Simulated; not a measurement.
Er+, 67 electrons, occupied as [Xe] 4f12 7s1 (not the ground configuration).

Calculated with a radial shooting solver on a logarithmic mesh with Libxc functionals: scalar-relativistic Kohn-Sham, BP86, spin-polarised, spherical densities, finite nucleus; open shells are filled with parallel spins first (spin-orbit coupling, left out, can overturn this in heavy ions); Fermi nuclear charge, rms radius 5.2516 fm.

Energy parts (eV):
| part | energy |
|---|---|
| total | -356097.88 |
| kinetic | 385990.80 |
| electron-nucleus | -873164.07 |
| Hartree | 138672.63 |
| exchange-correlation | -7597.23 |

Orbitals (lengths in bohr, moments of r in powers of bohr; r(90%) holds 90 % of the orbital's charge):
| orbital | occ. | eigenvalue (eV) | <1/r> | <r^2> | <r> | r(90%) |
|---|---|---|---|---|---|---|
| 1s up | 1 | -57380.07 | 77.54 | 0.0005679 | 0.02037 | 0.0369 |
| 1s down | 1 | -57380.06 | 77.54 | 0.0005679 | 0.02037 | 0.0369 |
| 2s up | 1 | -9648.177 | 18.05 | 0.008834 | 0.08646 | 0.134 |
| 2s down | 1 | -9648.154 | 18.05 | 0.008834 | 0.08646 | 0.134 |
| 2p up | 3 | -8535.921 | 16.68 | 0.007185 | 0.07671 | 0.125 |
| 2p down | 3 | -8535.904 | 16.68 | 0.007185 | 0.07671 | 0.125 |
| 3s up | 1 | -2169.953 | 6.657 | 0.05804 | 0.2254 | 0.330 |
| 3s down | 1 | -2169.121 | 6.659 | 0.05801 | 0.2253 | 0.330 |
| 3p up | 3 | -1831.474 | 6.219 | 0.05843 | 0.2245 | 0.336 |
| 3p down | 3 | -1830.644 | 6.221 | 0.05839 | 0.2245 | 0.336 |
| 3d up | 5 | -1407.278 | 5.895 | 0.04875 | 0.2038 | 0.317 |
| 3d down | 5 | -1406.643 | 5.897 | 0.04871 | 0.2037 | 0.317 |
| 4s up | 1 | -436.7721 | 2.811 | 0.2915 | 0.5081 | 0.730 |
| 4s down | 1 | -435.0132 | 2.810 | 0.2916 | 0.5082 | 0.730 |
| 4p up | 3 | -325.4340 | 2.572 | 0.3307 | 0.5390 | 0.784 |
| 4p down | 3 | -323.7024 | 2.571 | 0.3308 | 0.5391 | 0.784 |
| 4d up | 5 | -176.2125 | 2.270 | 0.3958 | 0.5838 | 0.878 |
| 4d down | 5 | -174.5126 | 2.269 | 0.3963 | 0.5841 | 0.879 |
| 4f up | 7 | -13.9543 | 1.655 | 0.8977 | 0.8133 | 1.42 |
| 4f down | 5 | -12.4721 | 1.638 | 0.9481 | 0.8298 | 1.46 |
| 5s up | 1 | -62.5420 | 1.060 | 1.761 | 1.250 | 1.81 |
| 5s down | 1 | -61.7024 | 1.055 | 1.775 | 1.255 | 1.82 |
| 5p up | 3 | -36.9205 | 0.8783 | 2.503 | 1.483 | 2.19 |
| 5p down | 3 | -36.3016 | 0.8727 | 2.531 | 1.491 | 2.20 |
| 7s up | 1 | -4.7258 | 0.1723 | 60.20 | 7.381 | 10.2 |

The highest occupied level is 7s up at -4.726 eV. The density falls to 0.001 e/bohr^3 at r = 3.40 bohr. The spin density at the nucleus is 12.51 e/bohr^3 (1s 0.04, 2s -0.42, 3s -6.08, 4s 1.45, 5s 5.38, 7s 12.14).

Timing: the run behind this needed 0.51 s of wall time on one thread of Arm Neoverse N1. The host was shared with other jobs.
